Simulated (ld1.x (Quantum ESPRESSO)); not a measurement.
## Wu–Cohen RRKJ dataset for nitrogen, scalar-relativistic all-electron reference.

ld1.x (Quantum ESPRESSO) 7.5 was run on this input:

```
&input
   title='N', zed=7., rel=1, dft='WC', iswitch=3,
   config='[He] 2s2 2p2 3d-2',
   nld=3, rlderiv=2.45, eminld=-4.0, emaxld=5.0, deld=0.02
 /
 &inputp
   pseudotype=2, tm=.false., rho0=0.005, lloc=0,
   nlcc=.true., new_core_ps=.true., rcore=0.75,
   file_pseudopw='N.UPF', file_wfcaegen='ae.wfc', file_wfcncgen='nc.wfc', file_beta='beta', file_chi='chi'
 /
3
2P  2  1   2.00   0.00  2.25  2.25  0.0
3D  3  2  -2.00  -0.15  1.75  1.75  0.0
2S  1  0   2.00   0.00  0.75  0.75  0.0
 &test
   configts(1)='2s2 2p2'
 /
```

Command:

```bash
ld1.x < N.in > N.out
```

Resulting log (shortened: banner, matrices, multipoles, cross overlaps and the repeated all-electron block are left out):

```
Program LD1 v.7.5
     --------------------------- All-electron run ----------------------------

     N
     scalar relativistic calculation

     atomic number is  7.00
     dft =WC   lsd =0 sic =0 latt =0  beta=0.20 tr2=1.0E-14
     Exchange-correlation= WC
                           (   1   4  11   4   0   0   0)
     mesh =1085 r(mesh) =  99.89202 a.u. xmin = -7.00 dx = 0.01250
     1 Ry =  13.60569312 eV, c = 137.03599908

     n l     nl                  e(Ry)          e(Ha)          e(eV)
     1 0     1S 1( 2.00)       -29.4698       -14.7349      -400.9571
     2 0     2S 1( 2.00)        -2.3783        -1.1892       -32.3588
     2 1     2P 1( 2.00)        -1.5184        -0.7592       -20.6591

     final scf error:  4.9E-15 reached in  17 iterations

     Etot =    -107.687814 Ry,     -53.843907 Ha,   -1465.167345 eV

     Ekin =     107.517805 Ry,      53.758902 Ha,    1462.854257 eV
     Encl =    -247.570497 Ry,    -123.785249 Ha,   -3368.368212 eV
     Eh   =      44.508824 Ry,      22.254412 Ha,     605.573395 eV
     Exc  =     -12.143945 Ry,      -6.071972 Ha,    -165.226786 eV

     normalization and overlap integrals

     s(1S/1S) =  1.000000  <r> =   0.2300  <r2> =    0.0715  r(max) =   0.1483
     s(2S/2S) =  1.000000  <r> =   1.2457  <r2> =    1.8567  r(max) =   0.9916
     s(2P/2P) =  1.000000  <r> =   1.2734  <r2> =    2.0529  r(max) =   0.9200

     ------------------------ End of All-electron run ------------------------

     --------------------- Generating NC pseudopotential ---------------------

      Generating local pot.: lloc=0, matching radius rcloc =   0.7500

      Computing core charge for nlcc:

       r > 0.75 : true rho core
      Core charge pseudized with two Bessel functions
      Integrated core pseudo-charge :   0.27

      Wfc   2P  rcut= 2.235  Estimated cut-off energy=       36.30 Ry
      This function has    0 nodes for 0 < r <    2.235

      Wfc   3D  rcut= 1.740  Estimated cut-off energy=       73.60 Ry
      This function has    0 nodes for 0 < r <    1.740

     ------------------- End of pseudopotential generation -------------------

     Computing logarithmic derivative in   2.45434
     Computing logarithmic derivative in   2.45434
     Computing the partial wave expansion
       no projector for channel:   0
     R is outside the sphere for l=    1 j= 0.00
     R is outside the sphere for l=    2 j= 0.00

     ---------------------- Testing the pseudopotential ----------------------

     N
     scalar relativistic calculation

     atomic number is  7.00   valence charge is  5.00
     dft =WC   lsd =0 sic =0 latt =0  beta=0.20 tr2=1.0E-14
     mesh =1085 r(mesh) =  99.89202 xmin = -7.00 dx = 0.01250

     n l     nl             e AE (Ry)        e PS (Ry)    De AE-PS (Ry)
     1 0     2S   1( 2.00)       -2.37833       -2.37834        0.00001
     2 1     2P   1( 2.00)       -1.51841       -1.51841        0.00000

     eps = 6.7E-15  iter = 11

     Etot =    -107.687814 Ry,     -53.843907 Ha,   -1465.167345 eV
     Etotps =   -18.292992 Ry,      -9.146496 Ha,    -248.888838 eV

     Ekin =       9.353535 Ry,       4.676768 Ha,     127.261328 eV
     Encl =     -32.444697 Ry,     -16.222348 Ha,    -441.432591 eV
     Ehrt =      11.197010 Ry,       5.598505 Ha,     152.343076 eV
     Ecxc =      -3.989413 Ry,      -1.994706 Ha,     -54.278727 eV
     (Ecc =      -0.328244 Ry,      -0.164122 Ha,      -4.465987 eV)
     Epseu=      -2.409427 Ry,      -1.204714 Ha,     -32.781925 eV

     ---------------------- End of pseudopotential test ----------------------
```

Generation and configuration tests took about 1 s on one core of a shared server CPU.

Transferability test of the new file with ld1.x, input:

```
&input
   title='N', zed=7., rel=1, dft='WC', iswitch=2,
   config='[He] 2s2 2p2 3d-2'
 /
 &test
   file_pseudo='N.UPF', nconf=8,
   configts(1)='2s2 2p2',
   configts(2)='2s2 2p3',
   configts(3)='2s2 2p1',
   configts(4)='2s2 2p0',
   configts(5)='2s2 2p3.3',
   configts(6)='2s0 2p5',
   configts(7)='2s1 2p4',
   configts(8)='2s1 2p0'
 /
```

```bash
ld1.x < N.test.in > N.test.out
```

Pseudopotential blocks of its output, shortened (energy terms left out; the distinct warnings before each block abridged to one line each):

```
     ---------------------- Testing the pseudopotential ----------------------

     n l     nl             e AE (Ry)        e PS (Ry)    De AE-PS (Ry)
     1 0     2S   1( 2.00)       -2.37833       -2.37834        0.00000
     2 1     2P   1( 2.00)       -1.51841       -1.51841        0.00000

     eps = 4.5E-15  iter =  9

     Etot =    -107.687814 Ry,     -53.843907 Ha,   -1465.167344 eV
     Etotps =   -18.292992 Ry,      -9.146496 Ha,    -248.888833 eV

     ---------------------- End of pseudopotential test ----------------------

          ---------------------- Testing the pseudopotential ----------------------

     n l     nl             e AE (Ry)        e PS (Ry)    De AE-PS (Ry)
     1 0     2S   1( 2.00)       -1.35771       -1.35224       -0.00547  !
     2 1     2P   1( 3.00)       -0.51851       -0.52699        0.00848  !

     eps = 4.8E-15  iter = 12

     Etot =    -108.684523 Ry,     -54.342262 Ha,   -1478.728267 eV
     Etotps =   -19.297106 Ry,      -9.648553 Ha,    -262.550498 eV
     dEtot_ae =      -0.996709 Ry
     dEtot_ps =      -1.004114 Ry,   Delta E=       0.007404 Ry

     ---------------------- End of pseudopotential test ----------------------

          ---------------------- Testing the pseudopotential ----------------------

     n l     nl             e AE (Ry)        e PS (Ry)    De AE-PS (Ry)
     1 0     2S   1( 2.00)       -3.60516       -3.57965       -0.02551  !
     2 1     2P   1( 1.00)       -2.75348       -2.69045       -0.06303  !

     eps = 5.6E-16  iter =  9

     Etot =    -105.569732 Ry,     -52.784866 Ha,   -1436.349381 eV
     Etotps =   -16.200477 Ry,      -8.100238 Ha,    -220.418714 eV
     dEtot_ae =       2.118081 Ry
     dEtot_ps =       2.092515 Ry,   Delta E=       0.025566 Ry

     ---------------------- End of pseudopotential test ----------------------

          Warning: n=2, l=1 expected 0 nodes, found 1
     ---------------------- Testing the pseudopotential ----------------------

     n l     nl             e AE (Ry)        e PS (Ry)    De AE-PS (Ry)
     1 0     2S   1( 2.00)       -4.99581       -4.89313       -0.10268  !
     2 1     2P   1( 0.00)       -4.18375       -3.97441       -0.20934  !

     eps = 1.8E-15  iter =  7

     Etot =    -102.115791 Ry,     -51.057895 Ha,   -1389.356113 eV
     Etotps =   -12.874737 Ry,      -6.437369 Ha,    -175.169724 eV
     dEtot_ae =       5.572023 Ry
     dEtot_ps =       5.418255 Ry,   Delta E=       0.153768 Ry

     ---------------------- End of pseudopotential test ----------------------

          ---------------------- Testing the pseudopotential ----------------------

     n l     nl             e AE (Ry)        e PS (Ry)    De AE-PS (Ry)
     1 0     2S   1( 2.00)       -1.10291       -1.09328       -0.00962  !
     2 1     2P   1( 3.30)       -0.27412       -0.27970        0.00558  !

     eps = 3.5E-15  iter = 20

     Etot =    -108.802667 Ry,     -54.401333 Ha,   -1480.335696 eV
     Etotps =   -19.417396 Ry,      -9.708698 Ha,    -264.187133 eV
     dEtot_ae =      -1.114853 Ry
     dEtot_ps =      -1.124404 Ry,   Delta E=       0.009551 Ry

     ---------------------- End of pseudopotential test ----------------------

          ---------------------- Testing the pseudopotential ----------------------

     n l     nl             e AE (Ry)        e PS (Ry)    De AE-PS (Ry)
     1 0     2S   1( 0.00)       -1.42063       -1.43223        0.01160  !
     2 1     2P   1( 5.00)       -0.57787       -0.59758        0.01971  !

     eps = 1.1E-16  iter = 12

     Etot =    -107.002539 Ry,     -53.501269 Ha,   -1455.843707 eV
     Etotps =   -17.636928 Ry,      -8.818464 Ha,    -239.962636 eV
     dEtot_ae =       0.685275 Ry
     dEtot_ps =       0.656063 Ry,   Delta E=       0.029211 Ry

     ---------------------- End of pseudopotential test ----------------------

          ---------------------- Testing the pseudopotential ----------------------

     n l     nl             e AE (Ry)        e PS (Ry)    De AE-PS (Ry)
     1 0     2S   1( 1.00)       -1.39042       -1.39381        0.00338
     2 1     2P   1( 4.00)       -0.54943       -0.56365        0.01422  !

     eps = 1.5E-16  iter = 14

     Etot =    -107.844416 Ry,     -53.922208 Ha,   -1467.298034 eV
     Etotps =   -18.469361 Ry,      -9.234680 Ha,    -251.288454 eV
     dEtot_ae =      -0.156603 Ry
     dEtot_ps =      -0.176369 Ry,   Delta E=       0.019766 Ry

     ---------------------- End of pseudopotential test ----------------------

          ---------------------- Testing the pseudopotential ----------------------

     n l     nl             e AE (Ry)        e PS (Ry)    De AE-PS (Ry)
     1 0     2S   1( 1.00)       -6.41995       -6.29414       -0.12580  !
     2 1     2P   1( 0.00)       -5.67640       -5.33832       -0.33808  !

     eps = 6.9E-15  iter =  8

     Etot =     -96.409341 Ry,     -48.204670 Ha,   -1311.715907 eV
     Etotps =    -7.282541 Ry,      -3.641270 Ha,     -99.084017 eV
     dEtot_ae =      11.278473 Ry
     dEtot_ps =      11.010451 Ry,   Delta E=       0.268022 Ry

     ---------------------- End of pseudopotential test ----------------------
```
